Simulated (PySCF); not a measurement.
All of these have the formula C5H6O2. The calculation used TDDFT wB97X-D/def2-SVPD, vertical, gas phase, core orbitals frozen in the response (PySCF). Geometries: PBE0-D3(BJ)/def2-SVP; one conformer of each isolated species. Triplets are in the Tamm–Dancoff approximation. 'Strongest' means the level of largest summed f among the lowest 10 singlets; it needn't be the same kind of state in each.

**Question.** Rank by computed HOMO–LUMO gap, lowest first.
A. `C(C#CC)(OC)=O`
B. `C1C(=O)CCC1=O`
C. `OCc1ccco1`
D. `C=CC(=C)OC=O`
E. `C=CC(=C)C(=O)O`

**Answer.** E (8.88 eV), D (9.33 eV), B (9.58 eV), C (10.23 eV), A (10.47 eV).

```json
{"SMILES": "C=CC(=C)C(=O)O", "gap (eV)": "8.88", "strongest (eV)": "6.64", "HOMO (eV)": "-8.92", "f (strongest)": "0.30", "T1 (eV)": "3.06", "S1 (eV)": "5.01", "S1 mainly": "H-1→L (86%)"}
{"SMILES": "C=CC(=C)OC=O", "gap (eV)": "9.33", "strongest (eV)": "5.74", "HOMO (eV)": "-8.81", "f (strongest)": "0.39", "T1 (eV)": "3.30", "S1 (eV)": "5.64", "S1 mainly": "H-1→L+1 (55%)"}
{"SMILES": "O=C1CCC(=O)C1", "gap (eV)": "9.58", "strongest (eV)": "8.05", "HOMO (eV)": "-9.25", "f (strongest)": "0.07", "T1 (eV)": "3.65", "S1 (eV)": "4.08", "S1 mainly": "H→L (80%)"}
{"SMILES": "OCc1ccco1", "gap (eV)": "10.23", "strongest (eV)": "8.21", "HOMO (eV)": "-8.53", "f (strongest)": "0.40", "T1 (eV)": "4.04", "S1 (eV)": "6.13", "S1 mainly": "H→L (96%)"}
{"SMILES": "CC#CC(=O)OC", "gap (eV)": "10.47", "strongest (eV)": "8.67", "HOMO (eV)": "-9.76", "f (strongest)": "0.66", "T1 (eV)": "4.60", "S1 (eV)": "4.98", "S1 mainly": "H→L (96%)"}
```

H and L stand for HOMO and LUMO.

- `C=CC(=C)C(=O)O`: Löwdin shares by element: HOMO carbon 87% or more; LUMO carbon 60% or more, oxygen 10% or more (atoms not listed hold the other 29%).
- `C=CC(=C)OC=O`: Löwdin shares by element: HOMO carbon 84% or more (atoms not listed hold the other 16%); LUMO carbon 70% or more (atoms not listed hold the other 29%).
- `O=C1CCC(=O)C1`: Löwdin shares by element: HOMO oxygen 60%, carbon 20% or more (atoms not listed hold the other 20%); LUMO carbon 34% or more, oxygen 25% (atoms not listed hold the other 41%).
- `OCc1ccco1`: Löwdin shares by element: HOMO carbon 82% or more (atoms not listed hold the other 19%); LUMO carbon 48% or more, oxygen 16% or more (atoms not listed hold the other 36%).
- `CC#CC(=O)OC`: Löwdin shares by element: HOMO carbon 63% or more, oxygen 26% or more; LUMO carbon 59% or more, oxygen 20% or more (atoms not listed hold the other 21%).

Run times: 5 timed runs behind this (TDDFT wB97X-D/def2-SVPD; inputs of 13 atoms) needed 45 s to 1.8 min of wall time each (median 68 s), on one thread (processor not recorded).
